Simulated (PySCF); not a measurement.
**The 7-electron isoelectronic series, spin-free X2C**

Calculated with PySCF 2.14 from differences of total energies of unrestricted determinants, without spin-orbit coupling. Each ion has its own even-tempered basis scaled to its charge (22s13p6d6f5g for the first); frozen: nothing. Ionisation energies in eV, correlation energies of the ion in mhartree.

| ion | configuration | UHF | LDA | PBE | PBE0 | r2SCAN | MP2 (all electrons) | E_corr MP2 | NIST (with spin-orbit, Breit and QED) |
| --- | --- | --- | --- | --- | --- | --- | --- | --- | --- |
| O⁺ | [He] 2s2 2p3 (4S) | 34.569 | 35.583 | 35.272 | 35.305 | 35.477 | 35.240 | -167.0 | 35.121 |
| Zn²³⁺ | [He] 2s2 2p3 (4S) | 2233.6 | 2231.8 | 2232.0 | 2232.7 | 2234.3 | 2233.6 | -211.9 | 2214 ± 8 (s) |
| Rb³⁰⁺ | [He] 2s2 2p3 (4S) | 3639.6 | 3636.8 | 3637.3 | 3638.2 | 3640.3 | 3639.5 | -218.3 | 3600 ± 30 (s) |
| Rh³⁸⁺ | [He] 2s2 2p3 (4S) | 5676.5 | 5672.5 | 5673.3 | 5674.4 | 5677.1 | 5676.4 | -225.8 | 5600 ± 40 (s) |
| Te⁴⁵⁺ | [He] 2s2 2p3 (4S) | 7844.9 | 7839.7 | 7840.9 | 7842.2 | 7845.4 | 7844.8 | -232.0 | 7714 ± 4 (t) |
| Pr⁵²⁺ | [He] 2s2 2p3 (4S) | 10385.1 | 10378.8 | 10380.3 | 10381.8 | 10385.6 | 10385.0 | -240.1 | 10175 ± 4 (t) |
| Dy⁵⁹⁺ | [He] 2s2 2p3 (4S) | 13310.5 | 13303.0 | 13305.0 | 13306.7 | 13311.0 | 13310.6 | -248.9 | 12986 ± 7 (t) |
| Ta⁶⁶⁺ | [He] 2s2 2p3 (4S) | 16637.3 | 16628.6 | 16631.0 | 16632.9 | 16637.8 | 16637.5 | -259.5 | 16150 ± 40 (t) |
| Hg⁷³⁺ | [He] 2s2 2p3 (4S) | 20384.6 | 20374.7 | 20377.6 | 20379.7 | 20385.2 | 20384.9 | -272.0 | 19680 ± 90 (t) |
| Fr⁸⁰⁺ | [He] 2s2 2p3 (4S) | 24575.3 | 24564.2 | 24567.7 | 24569.9 | 24576.1 | 24575.8 | -287.7 | 23570 ± 150 (t) |
| Md⁹⁴⁺ | [He] 2s2 2p3 (4S) | 34401.4 | 34388.0 | 34392.8 | 34395.3 | 34402.9 | 34402.3 | -333.6 | 32500 ± 400 (t) |
| Hs¹⁰¹⁺ | [He] 2s2 2p3 (4S) | 40108.6 | 40094.2 | 40099.7 | 40102.3 | 40110.6 | 40109.6 | -369.6 | 37500 ± 500 (t) |

Interpolate the row of Pu⁸⁷⁺.

configuration [He] 2s2 2p3 (4S); UHF 29236.8; LDA 29224.5; PBE 29228.6; PBE0 29231.0; r2SCAN 29237.8; MP2 (all electrons) 29237.4; E_corr MP2 -307.5; NIST (with spin-orbit, Breit and QED) 27840 ± 250 (t).

Each ion has its own basis, so a series isn't perfectly smooth.

NIST values marked (s) are semi-empirical, (t) theoretical. Open shells are high-spin determinants of the terms that Hund's rules give; for the heavier ions, far from LS coupling, these are not the ground levels.

Spin-orbit coupling of the open shells is absent from the calculated values and included in NIST's; it grows fast with Z.

At high Z the X2C-1e correlation energies are inflated by the missing two-electron picture change in the 1s pairs.
